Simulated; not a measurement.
The same path of AlClH₄OSi (8 atoms, charge 0, multiplicity 1) was run twice with different band settings. Lost on the way: Al1–H2, Al1–Cl3. Made: H2–Cl3.

All numbers below come from an electronic-structure code, RKS PBE0-D4/6-31G*.

Relaxed end points:

```xyz
8
Properties=species:S:1:pos:R:3
Al 0.249 -0.093 0.519
H 0.677 0.274 1.985
Cl 1.601 0.156 -1.068
O -1.295 -0.690 0.188
Si -2.521 -1.267 -0.751
H -3.004 -2.562 -0.197
H -3.647 -0.293 -0.759
H -2.067 -1.486 -2.154
```

```xyz
8
Properties=species:S:1:pos:R:3
Al -0.175 -0.216 0.115
H 2.215 0.641 0.875
Cl 3.403 1.034 1.234
O -1.670 -0.857 -0.397
Si -3.108 -1.492 -0.899
H -3.416 -2.734 -0.137
H -4.209 -0.512 -0.680
H -3.046 -1.825 -2.349
```

Common settings: movable images 5; climbing image yes; spring 5.0 eV/Å²; optimiser quadratic models (default); force threshold 0.05 eV/Å; iteration limit 60; end points relaxed.

| run | start path |
| --- | --- |
| 1 | through a guess of the saddle point |
| 2 | straight line |

Task: What does each run give, and how far can it be trusted?

Result: Run 1: converged after 27 iterations, highest image 3.042 eV above the first end. Neighbouring images differ by up to 2.4 eV, so the band resolves the path poorly. A vibrational analysis at the climbing image gives one clearly imaginary mode, 1047i cm⁻¹: a first-order saddle point.
Run 2: converged after 31 iterations, highest image 3.041 eV above the first end. Neighbouring images differ by up to 2.2 eV, so the band resolves the path poorly. Another band between the same ends (5 images) ends at a top of the same energy, where a vibrational analysis finds 1 clearly imaginary mode.
The orbitals stay closed-shell, which can raise the energy where a bond breaks towards radicals; this wasn't checked here.

Wall-clock times: PBE0-D4/6-31G* relaxation (2 runs, 8 atoms), 67 to 84 s each; PBE0-D4/6-31G* vibrational analysis, 2 min; PBE0-D4/6-31G* path search (2 runs, 8 atoms), 7.7 to 8.8 min each. They ran on one thread of Arm Neoverse V1. Launch command: `dft run input.yaml --threads 1 --pin off --max-ram 2048MiB --backend cpu --events-out ev --progress --plain --runs-dir out`. This isn't a like-for-like benchmark. The hosts were shared, and the program was a development build.
